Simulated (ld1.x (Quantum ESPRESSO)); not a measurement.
**Logarithmic derivatives: Pm (Z = 61), PAW**

| Quantity | Value |
| --- | --- |
| Element | Pm (Z = 61) |
| Generator | ld1.x (Quantum ESPRESSO) 7.5 |
| Type | PAW |
| Functional | PBE |
| Relativity | scalar-relativistic |
| Frozen core | [Kr] 4d10 |
| Valence charge | 15 |
| Reference configuration | 4f5 5s2 5p6 5d0 6s2 6p0 |
| Partial waves | 5s (bound): rcut 1.90, rcutus 2.05 bohr; 6s (bound): rcut 1.90, rcutus 2.05 bohr; 5p (bound): rcut 2.30, rcutus 2.60 bohr; 6p (bound, empty): rcut 2.30, rcutus 2.60 bohr; 5d (bound, empty): rcut 2.60, rcutus 3.55 bohr; 5d channel at 0.45 Ry: rcut 2.60, rcutus 3.55 bohr; 4f (bound): rcut 1.25, rcutus 1.70 bohr; 4f channel at 0.15 Ry: rcut 1.25, rcutus 1.70 bohr |
| Local potential | all-electron potential smoothed inside 1.60 bohr (lloc = -2) |
| Core correction | Bessel-smoothed model core, default radius (core density twice the valence density) |
| Augmentation charge | BESSEL, radius 1.05 bohr |

The phase is arctan(r·u′/u) with u = r·R(r), unwrapped; energies in Ry, scanned from -5 to 5 Ry. A pole is an energy at which the radial function vanishes at the test radius. The pseudo phase is shifted by a multiple of π to meet the all-electron one at the reference energy, and phase errors are pseudo minus all-electron; the curves can meet again beyond the range given. Levels narrower than the energy grid can be missing from the lists of poles.

For each channel, where are the poles, and over which energies does the pseudopotential scatter like the atom?

```
channel  radius (bohr)  reference energy (Ry)  poles, all-electron      poles, pseudo  unbroken range about the reference energy with phases within 0.05 rad  phase error 1 Ry above the reference energy (rad)
      s           3.84                  -0.26          -3.06, 0.83  -3.06, 0.83, 4.31                                                              below 2.3                                             -0.001
      p           3.84                  -0.09          -1.64, 1.62        -1.64, 1.64                                                              below 3.1                                             +0.001
      d           3.84                  -0.13           0.18, 3.13         0.18, 1.39                                                              below 0.9                                             -0.025
      f           3.84                  -0.16          -0.14, 2.04        -0.14, 2.04                                                              below 3.5                                             -0.001
```

The ghost test of this file was not conclusive. Its overlap operator is not positive definite in a basis up to 400 Ry (lowest eigenvalue p -0.0009), so the file is unfit for use: the generalised eigenproblem breaks down once the basis is large enough, and its test numbers describe a broken file.

Phases in the d channel:

```json
{"E (Ry)": "-5.00", "all-electron": "1.453", "pseudo": "1.452"}
{"E (Ry)": "-4.48", "all-electron": "1.446", "pseudo": "1.446"}
{"E (Ry)": "-3.96", "all-electron": "1.438", "pseudo": "1.437"}
{"E (Ry)": "-3.44", "all-electron": "1.428", "pseudo": "1.427"}
{"E (Ry)": "-2.92", "all-electron": "1.416", "pseudo": "1.414"}
{"E (Ry)": "-2.40", "all-electron": "1.399", "pseudo": "1.397"}
{"E (Ry)": "-1.88", "all-electron": "1.374", "pseudo": "1.372"}
{"E (Ry)": "-1.36", "all-electron": "1.335", "pseudo": "1.332"}
{"E (Ry)": "-0.84", "all-electron": "1.250", "pseudo": "1.247"}
{"E (Ry)": "-0.32", "all-electron": "0.730", "pseudo": "0.727"}
{"E (Ry)": "0.20", "all-electron": "-1.582", "pseudo": "-1.583"}
{"E (Ry)": "0.72", "all-electron": "-1.843", "pseudo": "-1.848"}
{"E (Ry)": "1.24", "all-electron": "-2.460", "pseudo": "-4.183"}
{"E (Ry)": "1.76", "all-electron": "-4.246", "pseudo": "-5.141"}
{"E (Ry)": "2.28", "all-electron": "-4.566", "pseudo": "-6.660"}
{"E (Ry)": "2.80", "all-electron": "-4.670", "pseudo": "-7.481"}
{"E (Ry)": "3.32", "all-electron": "-4.734", "pseudo": "-7.660"}
{"E (Ry)": "3.84", "all-electron": "-4.792", "pseudo": "-7.736"}
{"E (Ry)": "4.36", "all-electron": "-4.873", "pseudo": "-7.780"}
{"E (Ry)": "4.88", "all-electron": "-5.085", "pseudo": "-7.809"}
```

Time and hardware: the calculation behind this took 2.4 s (wall time) on one thread (processor not recorded).
